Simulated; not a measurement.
Results of a calculation; reference values are marked as such.
The nuclear charge of the einsteinium ion Es+ is varied continuously with 98 electrons held in [Rn] 5f11 7s1. Level of theory: scalar-relativistic Kohn-Sham, BLYP, spin-unpolarised, spherical densities, point nucleus (a radial shooting solver on a logarithmic mesh with Libxc functionals). By the Hellmann-Feynman theorem dE/dZ = E(electron-nucleus)/Z, the electronic potential at the nucleus. The scalar-relativistic energy here is not variational (the density holds large components alone), so the two differ by a part that grows with Z.

Z      E (hartree)  E(electron-nucleus)/Z (hartree)  HOMO  e(HOMO) (eV)  <r> HOMO (bohr)
98.25  -33166.7726                         -867.261    5f        -2.232            1.260
98.5   -33387.5275                         -871.278    5f        -4.898            1.218
98.75  -33609.3280                         -875.303    7s        -7.725            3.669
99     -33832.1772                         -879.340    7s        -9.536            3.527
99.25  -34056.0789                         -883.390    7s       -11.447            3.401
99.5   -34281.0370                         -887.454    7s       -13.449            3.290
99.75  -34507.0558                         -891.534    7s       -15.538            3.190
100    -34734.1398                         -895.630    7s       -17.707            3.099

The central difference of E at Z = 99 is -893.502 hartree, to compare with the third column; the second derivative is -16.8 hartree. No converged solution with all levels bound was reached at Z = 98.

Timing: 9 timed runs behind this (1 unconverged or failed) lasted 0.15 to 0.86 s of wall time each (median 0.16 s), on one thread (processor not recorded).
